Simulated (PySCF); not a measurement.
Input for PySCF:
```python
from pyscf import gto, scf, dft, solvent

mol = gto.M(
    atom='''
C     1.229002   -0.376044   -0.006615
C     0.082470    0.601032   -0.001554
O    -1.187187   -0.179769   -0.072140
H    -1.974657    0.385114    0.075086
H     0.076743    1.220246    0.897416
H     0.082282    1.229470   -0.893188
H     2.164696    0.175836   -0.029370
H     1.232477   -0.994834    0.888186
H     1.195690   -1.010221   -0.888520
H    -1.148565   -0.917390    0.576526
''',
    basis='def2-svp',
    charge=1,
    spin=0,
    verbose=4,
)

mf = dft.RKS(mol)
mf.xc = 'pbe'
mf = mf.PCM()
mf.with_solvent.method = 'IEF-PCM'
mf.with_solvent.eps = 19.264
mf.with_solvent.lebedev_order = 11
mf.kernel()
```

### Question
What does this run give for the HOMO-LUMO gap, Mulliken (on the basis functions themselves) charges in atom order, total energy, HOMO energy?

### Answer

| Quantity | Value |
|---|---|
| HOMO-LUMO gap | 8.23 eV |
| Mulliken (on the basis functions themselves) charges in atom order | C1 -0.09, C2 0.09, O3 -0.02, H4 0.29, H5 0.11, H6 0.10, H7 0.08, H8 0.07, H9 0.07, H10 0.29 |
| total energy | -155.1379 Eh |
| HOMO energy | -9.11 eV |
